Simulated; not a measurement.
CH3Cl2FOSi, SMILES `CO[Si](F)(Cl)Cl`, relaxed with RKS PBE-D4/def2-SVP in the Gaussian-basis code of the program from a rough embedded geometry. The force threshold is 0.03 eV/Å; the program also tests the step.

Total charge 0; spin multiplicity 1.

Start:

```xyz
9

C    -1.080    0.011    0.955
O    -0.623    0.408   -0.345
Si    0.961    0.096   -0.818
F     1.888    0.367    0.336
Cl    1.357    1.337   -2.405
Cl    1.014   -1.828   -1.513
H    -2.092    0.267    1.069
H    -0.453    0.489    1.689
H    -0.973   -1.148    1.034
```

| step | energy (eV) | largest force (eV/Å) | largest move (Å) |
| --- | --- | --- | --- |
| 1 | -38742.4298 | 5.528 | 0.000 |
| 2 | -38742.8304 | 2.717 | 0.085 |
| 3 | -38742.9502 | 0.370 | 0.083 |
| 4 | -38742.9586 | 0.148 | 0.045 |
| 5 | -38742.9634 | 0.137 | 0.059 |
| 6 | -38742.9673 | 0.148 | 0.079 |
| 7 | -38742.9688 | 0.148 | 0.069 |
| 8 | -38742.9703 | 0.109 | 0.028 |
| 9 | -38742.9716 | 0.028 | 0.030 |

End:

```xyz
9

C    -1.097   -0.043    0.931
O    -0.488    0.584   -0.194
Si    0.962    0.166   -0.842
F     2.178    0.499    0.182
Cl    1.216    1.256   -2.547
Cl    1.048   -1.851   -1.226
H    -2.117    0.375    1.042
H    -0.527    0.159    1.864
H    -1.174   -1.144    0.789
```

Hardware: 4 threads of a server CPU on a shared host. Wall time 7.5 s, peak host memory 0.22 GiB.
